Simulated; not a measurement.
The numbers below are computed, except where a source is named.
Question: Spin polarisation of the 4p1 shell in neutral gallium. Start: [Ar] 3d10 4s2 4p(up 0.5, down 0.5); electrons of 4p are moved from spin down to spin up, other shells keep equal spins. Level of theory: scalar-relativistic Kohn-Sham, PBE, spin-polarised, spherical densities, point nucleus (a radial shooting solver on a logarithmic mesh with Libxc functionals). Estimate the energy gained and the exchange splitting at a moment of 1 Bohr magnetons.

Answer: At moment 1 the spin-polarisation energy is -0.184 eV and the 4p exchange splitting 0.761 eV, that is 0.761 eV per Bohr magneton; E = -I m^2/4 would give I = 0.738 eV.

Timing: two timed runs behind this needed 0.2 s of wall time each, on one thread (processor not recorded).
